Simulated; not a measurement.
Results at the PBE0-D4/def2-TZVP geometry: LUMO energy (PBE/def2-TZVPP) -3.25 eV; HOMO energy (PBE/def2-TZVPP) -5.19 eV; size of the dipole moment (PBE/def2-TZVPP) 3.59 D.

Each molecule was computed in one conformer, which needn't be the lowest.

Which molecule gave them?
A. `[Se]=C[S][SbH2]`
B. `CC(C)=CCl`
C. `C[SiH2][BH][GeH3]`
D. `ClB1C[SiH2]1`

A. The others give `CC(C)=CCl`: -0.75, -5.71, 1.82; `ClB1C[SiH2]1`: -2.69, -5.76, 1.19; `C[SiH2][BH][GeH3]`: -3.60, -6.58, 0.57.

Wall times of runs on species here: PBE0-D4/def2-TZVP vibrational analysis (3 runs), 92 s to 1.8 min each. They ran on 2 to 4 threads of various AMD EPYC, Arm Neoverse and Intel Xeon processors. Shared hosts; development build.
